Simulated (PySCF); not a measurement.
PySCF (NMR shieldings with GIAOs, density fitting), isolated neutral molecules in closed-shell states, PBE0-D3(BJ)/def2-TZVP geometries kept fixed through all settings. KT3: no exact exchange; B97-2: 21 % exact exchange.

Mean 17O shielding (ppm):

| molecule | KT3/pcSseg-2 | B97-2/pcSseg-2 |
| --- | --- | --- |
| CC(C)C(=O)Cl | -197.0 | ? |
| CCN=C=O | 192.6 | 192.6 |
| C[C@H](O)C#N | 250.5 | 263.4 |
| C=CC(N)=O | -20.2 | -38.6 |
| COc1ccncc1 | 208.8 | 221.0 |
| ONc1ccccc1 | 211.4 | 224.0 |
| C1=NCCO1 | 134.7 | 147.7 |
| CCCC(=O)Cl | -202.3 | -232.3 |

What should B97-2/pcSseg-2 give for `CC(C)C(=O)Cl`?

The functional change moves the other 7 molecules by +0.3 ppm on average (standard deviation 17.7), which puts `CC(C)C(=O)Cl` at -197.0 + 0.3 = -196.7 ppm. A straight line through the pairs, y = 1.101x − 10.89, gives -227.8 ppm. The run gave -227.7 ppm: the mean change misses by 31.0, the line by 0.1 ppm.

Which of the two rules would one have trusted beforehand?

Leaving out each listed molecule in turn and predicting it from the rest, the mean change misses by 16.46 ppm on average and the line by 6.08; so the fitted line, and for `CC(C)C(=O)Cl` it was the closer one.

Is the change the same for all, and does it alter the order of the molecules?

Among the 7 molecules with both values given it runs from -30.0 ppm for `CCCC(=O)Cl` to +13.0 ppm for `C1=NCCO1`; `CC(C)C(=O)Cl` moves by -30.7 ppm, outside this range. The change is not of one sign for all. No pair among the 7 changes order.

Neither level serves as a reference here, and other classes of molecule may behave otherwise.

Wall times with 10 to 15 atoms in the input: B97-2/pcSseg-2 NMR shielding (8 runs), 16 to 94 s each; KT3/pcSseg-2 NMR shielding (8 runs), 24 s to 2.2 min each. They ran on 1 to 2 threads of various AMD EPYC, Arm Neoverse and Intel Xeon processors. This isn't a like-for-like benchmark. The hosts were shared, so the times are rough.
